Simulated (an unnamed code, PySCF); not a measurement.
Gas-phase reaction in SMILES: CC[O][GeH2] → CC[O][GeH2-] (an electron is taken up)
Structures are relaxed separately at B3LYP-D3(BJ)/def2-TZVP in the unnamed code, one conformer each, not searched for the lowest. Frequencies are from the unnamed code or PySCF.

Quantity: adiabatic electron affinity (0 K, with B3LYP-D3(BJ) harmonic zero-point energies), positive where the reaction releases energy, in eV. Cores are frozen in the correlated levels unless marked. Open shells are spin-unrestricted. No spin-orbit coupling. Frozen are the shells of the preceding noble gas and the d and f shells that filled before the atom's block. No relativistic terms. Anions need diffuse functions: aug- sets have them; def2-D sets add few; the other sets have none. CBS marks a two-point X^-3 extrapolation of the correlation energy; Hartree-Fock from the larger set. The bracket is a focal-point correction in the basis named.

RI-MP2/CBS(aug-cc-pVTZ,aug-cc-pVQZ)+[CCSD(T)-MP2]/aug-cc-pVTZ (unnamed code) gives 1.83 eV.

### Question
Another calculation gave 1.79 eV. Which level was it?
(A) PBE/def2-TZVPD (unnamed code)
(B) SVWN5/def2-TZVPD (unnamed code)
(C) PBE-QIDH/def2-TZVPD (unnamed code)

### Answer
A, PBE/def2-TZVPD (unnamed code). The others give 1.65 (PBE-QIDH), 1.94 (SVWN5) eV.
